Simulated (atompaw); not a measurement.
# Pseudopotential generation for rubidium: PAW (atompaw), PBE, scalar-relativistic.

atompaw 4.2.0.5 input, output lines left out:

```
Rb 37
GGA-PBE scalarrelativistic loggrid 1500 logderivrange -4 5 226
5 5 3 0 0 0
5 0 1
5 1 0
0 0 0
c
c
c
v
v
c
c
v
v
c
2
3.00 2.80 3.00 2.00
n
n
y
-0.15
n
custom polynom vanderbiltortho besselshape
bessel
1.95
3.00
2.95
3.00
3.00
```

All-electron outer shells of the reference configuration (PBE, scalar-relativistic, ld1.x):

```
shell  level (eV)  outermost node (bohr)  outermost maximum (bohr)
   3p     -224.88                   0.19                      0.44
   3d     -103.96                      –                      0.39
   4s      -31.89                   0.62                      1.25
   4p      -15.96                   0.64                      1.42
   5s       -2.23                   1.79                      4.38
   5p       -0.75                   2.21                      6.21
```

Question: Estimate the cutoffs (Ry, on a coarse ladder) from which the occupation-weighted sum of valence levels, in a spherical-Bessel basis at the reference potential, stays within 10 and 1 mRy of its value at 400 Ry.

Answer: 10 Ry and 18 Ry.

Question: Does the potential have ghost states?

Answer: No extra level below or beside the all-electron valence levels (s, p, d, f tested).

Question: Is the overlap operator S = 1 + Σ q|β⟩⟨β| positive definite (Bessel basis up to 400 Ry)?

Answer: Yes: its lowest eigenvalue is 0.58 (s channel).

The atompaw run behind this took 7.1 s on one thread (processor not recorded).
